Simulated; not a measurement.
Born–Oppenheimer molecular dynamics of C₃H₁₁ClSi (16 atoms, charge 0, multiplicity 1). It starts from a rough guess of a transition structure, not a stationary point.

Method: UKS B3LYP-D4/STO-3G.

- ensemble: NVE (velocity Verlet)
- time step: 0.5 fs
- steps asked: 150
- starting velocities drawn for: 100 K
- seed: 890011

First frame:

```xyz
16
Properties=species:S:1:pos:R:3
Si 0.445 -0.172 -0.493
Cl 1.622 1.871 -1.308
C -0.257 -1.741 0.386
C -1.086 0.429 -1.447
H 1.676 -0.744 -1.026
H 1.088 1.494 0.319
C 0.535 0.858 1.424
H 0.468 -2.205 1.049
H -0.522 -2.490 -0.355
H -1.152 -1.551 0.970
H -2.003 0.195 -0.914
H -1.069 1.492 -1.655
H -1.131 -0.086 -2.401
H 0.846 1.785 1.921
H 1.068 0.069 1.933
H -0.529 0.794 1.597
```

What does the run give?

All steps were run.

```json
{"steps done": "150", "time covered": "75 fs", "mean temperature over the second half": "1517 K", "spread of the potential energy over the second half": "68.2 meV per atom", "mean potential energy of the second half above the start": "-160.2 meV per atom"}
```

The conserved energy stayed within 0.063 meV per atom of its start (net change 0.024 meV per atom), so the integration is sound. The system heated up, since it started high on the potential surface and ran downhill. A run of 0.075 ps of so small a system gives no equilibrium averages. The orbitals stay closed-shell, which can raise the energy where a bond breaks towards radicals; this wasn't checked here. Limits of this set-up: minimal basis.

What happens to the structure?

The step under study would form Si1–C7, Cl2–H6 and break Si1–Cl2, H6–C7. These pairs go: Si1–C7 2.18 → 4.28 Å, Cl2–H6 1.75 → 3.91 Å, Si1–Cl2 2.50 → 1.99 Å, H6–C7 1.39 → 1.11 Å. In the last frame they stand as before the step (other bonds may differ from the relaxed reactants and products). It ends as C2H7ClSi + CH4. Pairs count as bonded within 1.25 times the sum of covalent radii (0.12 Å more for H–H). Another seed would give other details.

How do temperature and energy run in time?


| time (fs) | T (K) | potential energy less start (eV) | conserved less start (meV/atom) |
| --- | --- | --- | --- |
| 0.0 | 100 | 0.000 | 0.00 |
| 2.5 | 81 | 0.035 | 0.03 |
| 5.0 | 91 | 0.016 | 0.02 |
| 7.5 | 118 | -0.033 | 0.02 |
| 10.0 | 139 | -0.071 | 0.00 |
| 12.5 | 152 | -0.094 | 0.02 |
| 15.0 | 170 | -0.126 | 0.02 |
| 17.5 | 194 | -0.170 | 0.01 |
| 20.0 | 190 | -0.162 | 0.02 |
| 22.5 | 192 | -0.166 | 0.00 |
| 25.0 | 191 | -0.163 | 0.03 |
| 27.5 | 220 | -0.217 | 0.00 |
| 30.0 | 230 | -0.234 | 0.03 |
| 32.5 | 262 | -0.293 | -0.02 |
| 35.0 | 284 | -0.333 | 0.06 |
| 37.5 | 402 | -0.548 | -0.02 |
| 40.0 | 499 | -0.721 | 0.06 |
| 42.5 | 683 | -1.056 | -0.04 |
| 45.0 | 849 | -1.356 | 0.04 |
| 47.5 | 1081 | -1.776 | -0.04 |
| 50.0 | 1236 | -2.056 | 0.03 |
| 52.5 | 1403 | -2.358 | -0.03 |
| 55.0 | 1530 | -2.587 | 0.03 |
| 57.5 | 1710 | -2.915 | -0.03 |
| 60.0 | 1831 | -3.132 | 0.03 |
| 62.5 | 1969 | -3.382 | -0.02 |
| 65.0 | 2067 | -3.559 | 0.03 |
| 67.5 | 2196 | -3.794 | -0.04 |
| 70.0 | 2234 | -3.861 | 0.00 |
| 72.5 | 2219 | -3.835 | -0.02 |
| 75.0 | 2146 | -3.701 | 0.02 |

The run took 11 min on 1 thread of Arm Neoverse V2, on a shared host, peak memory 0.17 GiB.
